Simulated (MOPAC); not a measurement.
MOPAC input (PM6):

```
PM6 FORCE THERMO(298,298) PRECISE LET CHARGE=-1 GEO-OK AUX(PRECISION=9) THREADS=1
HS2

S    -0.96752164 1    0.02255550 1    0.45513364 1
S     0.87411404 1    0.03180443 1   -0.47206403 1
H     1.55053286 1   -0.87909806 1    0.25390888 1
```

Output:

```
 *******************************************************************************
 **                                                                           **
 **                              MOPAC v23.2.5                                **
 **                                                                           **
 *******************************************************************************
 ** MOPAC's Digital Object Identifier: https://doi.org/10.5281/zenodo.6511958 **
 **                                                                           **
 ** Please cite the open-source release paper for use of this MOPAC version:  **
 ** J. E. Moussa and J. J. P. Stewart (2026)                                  **
 ** MOPAC: An open-source semiempirical molecular orbital program             **
 ** J. Open Source Softw., 11(119), 8025, https://doi.org/10.21105/joss.08025 **
 *******************************************************************************

                              PM6 CALCULATION RESULTS

 *******************************************************************************
 *  PM6        - The PM6 Hamiltonian to be used
 *  GEO-OK     - OVERRIDE INTERATOMIC DISTANCE AND OTHER SAFETY CHECKS
 *
 *
 *
 *                 CHARGE ON SYSTEM = -1
 *
 *
 *
 *  LET        - OVERRIDE SOME SAFETY CHECKS
 *  PRECISE    - TIGHTER CRITERIA TO BE USED
 *  FORCE      - FORCE CALCULATION SPECIFIED
 *  AUX        - OUTPUT AUXILIARY INFORMATION
 *  THERMO     - THERMODYNAMIC QUANTITIES TO BE CALCULATED
 *******************************************************************************
PM6 FORCE THERMO(298,298) PRECISE LET CHARGE=-1 GEO-OK AUX(PRECISION=9) THREADS=1
 HS2

   ATOM   CHEMICAL          X               Y               Z
  NUMBER   SYMBOL      (ANGSTROMS)     (ANGSTROMS)     (ANGSTROMS)

     1       S         -0.96752164  *   0.02255550  *   0.45513364  *
     2       S          0.87411404  *   0.03180443  *  -0.47206403  *
     3       H          1.55053286  *  -0.87909806  *   0.25390888  *

          CARTESIAN COORDINATES

    NO.       ATOM           X           Y           Z

     1         S         -0.9675      0.0226      0.4551
     2         S          0.8741      0.0318     -0.4721
     3         H          1.5505     -0.8791      0.2539

 General Reference for PM6:
 "Optimization of Parameters for Semiempirical Methods V: Modification of NDDO Approximations
 and Application to 70 Elements", J. J. P. Stewart, J. Mol. Mod., 13, 1173-1213 (2007)
 URL: https://link.springer.com/article/10.1007/s00894-007-0233-4

           Empirical Formula: H S2  =     3 atoms

      MOLECULAR POINT GROUP   :   Cs

      RHF CALCULATION, NO. OF DOUBLY OCCUPIED LEVELS = 7

          HEAT OF FORMATION =     -37.684843 KCALS/MOLE

          CARTESIAN COORDINATE DERIVATIVES

   NUMBER  ATOM         X            Y            Z

     1       S      0.011715    -0.000291     0.000000
     2       S     -0.012274     0.006139     0.000000
     3       H      0.000559    -0.005848     0.000000

 DIPOLE           X         Y         Z       TOTAL
 POINT-CHG.    -1.531     1.032    -0.000     1.847
 HYBRID        -0.849    -0.087     0.000     0.854
 SUM           -2.380     0.945    -0.000     2.561

          GRADIENT NORM =   0.01898

          MOLECULAR WEIGHT =   65.13

          ROTATIONAL CONSTANTS IN CM(-1)

          A =   10.01465574   B =    0.24123148   C =    0.23555741

           PRINCIPAL MOMENTS OF INERTIA IN UNITS OF 10**(-40)*GRAM-CM**2

          A =        2.7952   B =      116.0410   C =      118.8362

          ORIENTATION OF MOLECULE IN FORCE CALCULATION

    NO.       ATOM         X         Y         Z

     1          S      -1.0511   -0.0204    0.0000
     2          S       1.0108   -0.0204    0.0000
     3          H       1.2844    1.2985   -0.0000

    FIRST DERIVATIVES WILL BE USED IN THE CALCULATION OF SECOND DERIVATIVES

    FOR POINT-GROUP Cs   THERE ARE   2 UNIQUE SYMMETRY FUNCTIONS.

(To convert to Hartree/Bohr^2, multiply by (10^(-21) x N x a0^2)/(4.184 x 627.51) =  0.0642)

           FORCE MATRIX IN MILLIDYNES/ANGSTROM

                  S  1       S  2       H  3
 ------------------------------------------
     S    1   3.165134
     S    2   2.957557   5.413517
     H    3   0.309845   4.198485   4.277344

          HEAT OF FORMATION =     -37.684843 KCALS/MOLE

          ZERO POINT ENERGY       5.797 KCAL/MOL

           NORMAL COORDINATE ANALYSIS (Total motion = 1 Angstrom)

   Root No.       1         2         3

                 1 A'      2 A'      3 A'

                 568.0     766.5    2720.3

           1   -0.4246   -0.0193   -0.0006
           2    0.0026   -0.0194   -0.0004
           3   -0.0000    0.0000    0.0000
           4    0.4280   -0.0099   -0.0061
           5   -0.0057    0.0253   -0.0293
           6    0.0000   -0.0000    0.0000
           7   -0.1091    0.9266    0.2146
           8    0.0990   -0.1880    0.9453
           9   -0.0000    0.0000   -0.0000

           MASS-WEIGHTED COORDINATE ANALYSIS (NORMAL COORDINATES)

   Root No.       1         2         3

                 1 A'      2 A'      3 A'

                 568.0     766.5    2720.3

           1   -0.7036   -0.1120   -0.0035
           2    0.0043   -0.1129   -0.0021
           3   -0.0000    0.0000    0.0000
           4    0.7092   -0.0573   -0.0352
           5   -0.0095    0.1472   -0.1682
           6    0.0000   -0.0000    0.0000
           7   -0.0321    0.9551    0.2181
           8    0.0291   -0.1938    0.9607
           9   -0.0000    0.0000   -0.0000

          DESCRIPTION OF VIBRATIONS

 VIBRATION          1    1A'         ATOM PAIR     ENERGY CONTRIBUTION    RADIAL
 FREQUENCY           567.95         S 1 -- S 2         +79.1% (100.4%)    100.0%
 TRANSITION DIPOLE   0.7812         S 2 -- H 3         +20.9% ( 51.6%)      2.3%
 TRAVEL (Ang.)       0.0862
 REDUCED MASS       15.9710
 EFFECTIVE MASS     32.2319
 FORCE CONSTANT      3.0353

 VIBRATION          2    2A'         ATOM PAIR     ENERGY CONTRIBUTION    RADIAL
 FREQUENCY           766.51         S 2 -- H 3         +99.0% ( 97.6%)      1.4%
 TRANSITION DIPOLE   0.1759         S 1 -- S 2          +1.0% (  9.7%)      4.2%
 TRAVEL (Ang.)       0.3044
 REDUCED MASS        0.9496
 EFFECTIVE MASS      1.6828
 FORCE CONSTANT      0.3287

 VIBRATION          3    3A'         ATOM PAIR     ENERGY CONTRIBUTION    RADIAL
 FREQUENCY          2720.30         S 2 -- H 3         +99.9% (100.0%)    100.0%
 TRANSITION DIPOLE   0.5641
 TRAVEL (Ang.)       0.1593
 REDUCED MASS        0.9772
 EFFECTIVE MASS      1.3045
 FORCE CONSTANT      4.2605

      SYMMETRY NUMBER FOR POINT-GROUP Cs  =  1

          SYSTEM IS A GROUND STATE

 HS2

          MOLECULE IS NOT LINEAR

          THERE ARE  3 GENUINE VIBRATIONS IN THIS SYSTEM
          THIS THERMODYNAMICS CALCULATION IS LIMITED TO
          MOLECULES WHICH HAVE NO INTERNAL ROTATIONS

                    CALCULATED THERMODYNAMIC PROPERTIES
                                          *
   TEMP. (K)   PARTITION FUNCTION   H.O.F.    ENTHALPY  HEAT CAPACITY ENTROPY
                                   KCAL/MOL   CAL/MOLE    CAL/K/MOL  CAL/K/MOL

 298.00  VIB.     0.1096D+01                   167.3633     1.8075     0.7437
         ROT.     0.7004D+04                   888.2803     2.9808    20.5759
         INT.     0.7676D+04                  1055.6436     4.7883    21.3196
         TRA.     0.5081D+27                  1480.4672     4.9680    38.4375
         TOT.                      -37.685    2536.1108     9.7563    59.7571

   *: NOTE: HEATS OF FORMATION ARE RELATIVE TO THE
            ELEMENTS IN THEIR STANDARD STATE AT 298K
              (=  Standard Enthalpy of Formation).

            Hvib:  Zero-point energy is not included.
                   frequencies of less than zero cm-1 are not included.
            Hrot = (3/2)RT
            Htra = (3/2)RT + pV = (5/2)RT

            Heat capacity is Cp, not Cv

          For more information, see: HTTP://OpenMOPAC.net/Manual/thermochemistry.html

           FORCE CONSTANT IN CARTESIAN COORDINATES (Millidynes/A)

    ATOM   CHEMICAL       X               Y               Z
   NUMBER   SYMBOL  FORCE CONSTANT  FORCE CONSTANT  FORCE CONSTANT

      1       S        3.157210        0.142878        0.000541
      2       S        3.274654        4.197200        0.000738
      3       H        0.527408        4.068852        0.000315

 **********************
 *                    *
 * JOB ENDED NORMALLY *
 *                    *
 **********************

 == MOPAC DONE ==
```

The dipole moment of an ion depends on the origin.
